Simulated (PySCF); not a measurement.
Al2(mu-NH2)2(Me)4 (C4H16Al2N2), SMILES [NH2][Al]([CH3])[CH3].[Al]([CH3])([CH3])[NH2] (of the two monomers; the molecule is their bridged dimer), neutral, multiplicity 1.

The structure is a stationary point at ωB97X-D3(BJ)/def2-SVP. The isomer is the one that the SMILES or the coordinates give; other isomers of the formula were not compared. One conformer was computed; it need not be the lowest.

Calculation: ωB97X-D3(BJ)/def2-SVP in PySCF.

Frequencies are harmonic and unscaled.

Computed harmonic wavenumbers and intensities:
```json
[
 {"mode": "1", "ν (cm⁻¹)": "29", "IR (km/mol)": "2.7", "moving atoms (share of kinetic energy)": "C 58 %, H 28 %, N 13 %"},
 {"mode": "2", "ν (cm⁻¹)": "93", "IR (km/mol)": "0.0", "moving atoms (share of kinetic energy)": "C 66 %, H 34 %"},
 {"mode": "3", "ν (cm⁻¹)": "118", "IR (km/mol)": "0.0", "moving atoms (share of kinetic energy)": "H 98 %"},
 {"mode": "4", "ν (cm⁻¹)": "118", "IR (km/mol)": "0.0", "moving atoms (share of kinetic energy)": "H 99 %"},
 {"mode": "5", "ν (cm⁻¹)": "120", "IR (km/mol)": "0.4", "moving atoms (share of kinetic energy)": "H 96 %"},
 {"mode": "6", "ν (cm⁻¹)": "122", "IR (km/mol)": "0.0", "moving atoms (share of kinetic energy)": "C 63 %, H 35 %"},
 {"mode": "7", "ν (cm⁻¹)": "122", "IR (km/mol)": "0.0", "moving atoms (share of kinetic energy)": "H 98 %"},
 {"mode": "8", "ν (cm⁻¹)": "126", "IR (km/mol)": "0.0", "moving atoms (share of kinetic energy)": "C 42 %, Al 35 %, H 23 %"},
 {"mode": "9", "ν (cm⁻¹)": "152", "IR (km/mol)": "9.6", "moving atoms (share of kinetic energy)": "C 40 %, H 37 %, Al 15 %"},
 {"mode": "10", "ν (cm⁻¹)": "158", "IR (km/mol)": "8.7", "moving atoms (share of kinetic energy)": "H 40 %, C 29 %, Al 18 %, N 13 %"},
 {"mode": "11", "ν (cm⁻¹)": "185", "IR (km/mol)": "0.0", "moving atoms (share of kinetic energy)": "Al 40 %, H 35 %, C 14 %, N 11 %"},
 {"mode": "12", "ν (cm⁻¹)": "191", "IR (km/mol)": "0.0", "moving atoms (share of kinetic energy)": "N 46 %, H 42 %, C 12 %"},
 {"mode": "13", "ν (cm⁻¹)": "227", "IR (km/mol)": "0.1", "moving atoms (share of kinetic energy)": "H 47 %, N 29 %, C 12 %, Al 12 %"},
 {"mode": "14", "ν (cm⁻¹)": "321", "IR (km/mol)": "0.0", "moving atoms (share of kinetic energy)": "Al 51 %, C 24 %, H 17 %, N 9 %"},
 {"mode": "15", "ν (cm⁻¹)": "479", "IR (km/mol)": "0.0", "moving atoms (share of kinetic energy)": "N 59 %, Al 31 %, H 10 %"},
 {"mode": "16", "ν (cm⁻¹)": "500", "IR (km/mol)": "11.6", "moving atoms (share of kinetic energy)": "N 42 %, C 27 %, H 25 %"},
 {"mode": "17", "ν (cm⁻¹)": "533", "IR (km/mol)": "0.0", "moving atoms (share of kinetic energy)": "H 82 %, N 14 %"},
 {"mode": "18", "ν (cm⁻¹)": "537", "IR (km/mol)": "10.7", "moving atoms (share of kinetic energy)": "N 46 %, H 31 %, Al 19 %"},
 {"mode": "19", "ν (cm⁻¹)": "548", "IR (km/mol)": "0.0", "moving atoms (share of kinetic energy)": "H 82 %, C 9 %, N 9 %"},
 {"mode": "20", "ν (cm⁻¹)": "557", "IR (km/mol)": "0.0", "moving atoms (share of kinetic energy)": "N 46 %, C 34 %, H 18 %"},
 {"mode": "21", "ν (cm⁻¹)": "567", "IR (km/mol)": "0.0", "moving atoms (share of kinetic energy)": "H 85 %, C 15 %"},
 {"mode": "22", "ν (cm⁻¹)": "575", "IR (km/mol)": "0.0", "moving atoms (share of kinetic energy)": "H 85 %, C 15 %"},
 {"mode": "23", "ν (cm⁻¹)": "583", "IR (km/mol)": "42.8", "moving atoms (share of kinetic energy)": "C 40 %, H 29 %, Al 25 %"},
 {"mode": "24", "ν (cm⁻¹)": "618", "IR (km/mol)": "0.0", "moving atoms (share of kinetic energy)": "N 32 %, H 27 %, C 21 %, Al 21 %"},
 {"mode": "25", "ν (cm⁻¹)": "628", "IR (km/mol)": "0.2", "moving atoms (share of kinetic energy)": "H 43 %, C 36 %, Al 12 %, N 9 %"},
 {"mode": "26", "ν (cm⁻¹)": "644", "IR (km/mol)": "0.0", "moving atoms (share of kinetic energy)": "H 72 %, C 16 %, N 12 %"},
 {"mode": "27", "ν (cm⁻¹)": "648", "IR (km/mol)": "0.0", "moving atoms (share of kinetic energy)": "H 76 %, C 19 %"},
 {"mode": "28", "ν (cm⁻¹)": "657", "IR (km/mol)": "0.0", "moving atoms (share of kinetic energy)": "C 37 %, H 34 %, Al 29 %"},
 {"mode": "29", "ν (cm⁻¹)": "706", "IR (km/mol)": "157.0", "moving atoms (share of kinetic energy)": "H 67 %, C 21 %, Al 11 %"},
 {"mode": "30", "ν (cm⁻¹)": "741", "IR (km/mol)": "265.7", "moving atoms (share of kinetic energy)": "H 49 %, Al 25 %, C 18 %"},
 {"mode": "31", "ν (cm⁻¹)": "743", "IR (km/mol)": "0.0", "moving atoms (share of kinetic energy)": "H 53 %, Al 26 %, C 21 %"},
 {"mode": "32", "ν (cm⁻¹)": "771", "IR (km/mol)": "0.0", "moving atoms (share of kinetic energy)": "H 95 %"},
 {"mode": "33", "ν (cm⁻¹)": "781", "IR (km/mol)": "337.6", "moving atoms (share of kinetic energy)": "Al 38 %, H 36 %, C 13 %, N 13 %"},
 {"mode": "34", "ν (cm⁻¹)": "824", "IR (km/mol)": "0.0", "moving atoms (share of kinetic energy)": "H 75 %, N 20 %"},
 {"mode": "35", "ν (cm⁻¹)": "832", "IR (km/mol)": "0.0", "moving atoms (share of kinetic energy)": "H 76 %, Al 20 %"},
 {"mode": "36", "ν (cm⁻¹)": "832", "IR (km/mol)": "652.7", "moving atoms (share of kinetic energy)": "H 69 %, N 26 %"},
 {"mode": "37", "ν (cm⁻¹)": "1230", "IR (km/mol)": "42.2", "moving atoms (share of kinetic energy)": "H 79 %, C 21 %"},
 {"mode": "38", "ν (cm⁻¹)": "1231", "IR (km/mol)": "0.0", "moving atoms (share of kinetic energy)": "H 77 %, C 22 %"},
 {"mode": "39", "ν (cm⁻¹)": "1233", "IR (km/mol)": "0.0", "moving atoms (share of kinetic energy)": "H 79 %, C 21 %"},
 {"mode": "40", "ν (cm⁻¹)": "1233", "IR (km/mol)": "124.9", "moving atoms (share of kinetic energy)": "H 78 %, C 22 %"},
 {"mode": "41", "ν (cm⁻¹)": "1438", "IR (km/mol)": "0.0", "moving atoms (share of kinetic energy)": "H 95 %"},
 {"mode": "42", "ν (cm⁻¹)": "1440", "IR (km/mol)": "0.0", "moving atoms (share of kinetic energy)": "H 95 %"},
 {"mode": "43", "ν (cm⁻¹)": "1440", "IR (km/mol)": "0.0", "moving atoms (share of kinetic energy)": "H 95 %"},
 {"mode": "44", "ν (cm⁻¹)": "1443", "IR (km/mol)": "0.7", "moving atoms (share of kinetic energy)": "H 95 %"},
 {"mode": "45", "ν (cm⁻¹)": "1443", "IR (km/mol)": "0.2", "moving atoms (share of kinetic energy)": "H 95 %"},
 {"mode": "46", "ν (cm⁻¹)": "1446", "IR (km/mol)": "0.0", "moving atoms (share of kinetic energy)": "H 96 %"},
 {"mode": "47", "ν (cm⁻¹)": "1446", "IR (km/mol)": "0.0", "moving atoms (share of kinetic energy)": "H 96 %"},
 {"mode": "48", "ν (cm⁻¹)": "1448", "IR (km/mol)": "5.4", "moving atoms (share of kinetic energy)": "H 96 %"},
 {"mode": "49", "ν (cm⁻¹)": "1555", "IR (km/mol)": "104.4", "moving atoms (share of kinetic energy)": "H 91 %, N 9 %"},
 {"mode": "50", "ν (cm⁻¹)": "1565", "IR (km/mol)": "0.0", "moving atoms (share of kinetic energy)": "H 93 %"},
 {"mode": "51", "ν (cm⁻¹)": "3039", "IR (km/mol)": "0.0", "moving atoms (share of kinetic energy)": "H 97 %"},
 {"mode": "52", "ν (cm⁻¹)": "3039", "IR (km/mol)": "31.0", "moving atoms (share of kinetic energy)": "H 97 %"},
 {"mode": "53", "ν (cm⁻¹)": "3040", "IR (km/mol)": "3.0", "moving atoms (share of kinetic energy)": "H 97 %"},
 {"mode": "54", "ν (cm⁻¹)": "3040", "IR (km/mol)": "0.0", "moving atoms (share of kinetic energy)": "H 97 %"},
 {"mode": "55", "ν (cm⁻¹)": "3127", "IR (km/mol)": "0.0", "moving atoms (share of kinetic energy)": "H 91 %, C 9 %"},
 {"mode": "56", "ν (cm⁻¹)": "3127", "IR (km/mol)": "71.7", "moving atoms (share of kinetic energy)": "H 91 %, C 9 %"},
 {"mode": "57", "ν (cm⁻¹)": "3128", "IR (km/mol)": "12.1", "moving atoms (share of kinetic energy)": "H 91 %, C 9 %"},
 {"mode": "58", "ν (cm⁻¹)": "3128", "IR (km/mol)": "0.0", "moving atoms (share of kinetic energy)": "H 91 %, C 9 %"},
 {"mode": "59", "ν (cm⁻¹)": "3134", "IR (km/mol)": "0.0", "moving atoms (share of kinetic energy)": "H 91 %, C 9 %"},
 {"mode": "60", "ν (cm⁻¹)": "3134", "IR (km/mol)": "0.0", "moving atoms (share of kinetic energy)": "H 91 %, C 9 %"},
 {"mode": "61", "ν (cm⁻¹)": "3135", "IR (km/mol)": "0.0", "moving atoms (share of kinetic energy)": "H 91 %, C 9 %"},
 {"mode": "62", "ν (cm⁻¹)": "3135", "IR (km/mol)": "60.8", "moving atoms (share of kinetic energy)": "H 91 %, C 9 %"},
 {"mode": "63", "ν (cm⁻¹)": "3552", "IR (km/mol)": "0.0", "moving atoms (share of kinetic energy)": "H 95 %"},
 {"mode": "64", "ν (cm⁻¹)": "3553", "IR (km/mol)": "48.8", "moving atoms (share of kinetic energy)": "H 95 %"},
 {"mode": "65", "ν (cm⁻¹)": "3627", "IR (km/mol)": "0.0", "moving atoms (share of kinetic energy)": "H 92 %, N 8 %"},
 {"mode": "66", "ν (cm⁻¹)": "3628", "IR (km/mol)": "46.5", "moving atoms (share of kinetic energy)": "H 92 %, N 8 %"}
]
```
